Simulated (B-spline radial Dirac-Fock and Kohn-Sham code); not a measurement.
# Ra²⁺: M4-N67N67 lines in intermediate coupling

System: the Ra²⁺ ion, configuration 1s2 2s2 2p6 3s2 3p6 3d10 4s2 4p6 4d10 4f14 5s2 5p6 5d10 6s2 6p6, inside a Watson sphere of charge -2 and radius 2.2 Å (a model of the Madelung potential; inside it an electron's potential energy is raised by 13.1 eV).

Method: Dirac-Fock (average of configuration) total-energy differences with a finite nucleus, the Breit interaction including its frequency dependence, and self-energy and vacuum-polarisation corrections. Computed with a radial finite-basis atomic code. The two-hole levels come from diagonalising the Coulomb interaction among the jj configurations; intensities are independent-particle Coulomb rates. Kinetic energies are from the vacuum level. Correlation and solid-state effects are left out.

| kinetic energy (eV) | J | leading jj holes (weight) | leading LS term (weight) | intensity (%) |
| --- | --- | --- | --- | --- |
| 2617.4 | 0 | N6N6 (0.89) | ¹S0 (0.75) | 0.8 |
| 2628.6 | 2 | N6N6 (0.88) | ¹D2 (0.49) | 4.1 |
| 2632.8 | 1 | N6N7 (1.00) | ³P1 (1.00) | 0.5 |
| 2633.4 | 4 | N6N6 (0.98) | ³H4 (0.63) | 20.5 |
| 2634.2 | 6 | N6N7 (0.96) | ¹I6 (0.97) | 50.8 |
| 2635.9 | 2 | N6N7 (0.80) | ³P2 (0.56) | 1.3 |
| 2636.3 | 0 | N7N7 (0.89) | ³P0 (0.75) | 0.0 |
| 2640.3 | 3 | N6N7 (1.00) | ³F3 (1.00) | 2.6 |
| 2640.7 | 4 | N6N7 (0.98) | ³F4 (0.35) | 7.4 |
| 2642.3 | 5 | N6N7 (1.00) | ³H5 (1.00) | 11.1 |
| 2643.8 | 2 | N7N7 (0.91) | ¹D2 (0.50) | 0.2 |
| 2648.3 | 4 | N7N7 (1.00) | ³F4 (0.60) | 0.2 |
| 2649.8 | 6 | N7N7 (0.96) | ³H6 (0.97) | 0.5 |

The strongest line, by its leading LS label ¹I6, lies at 2634.2 eV. The mean weight of the leading component is 0.94 in jj and 0.74 in LS coupling, so jj labels describe these levels better.
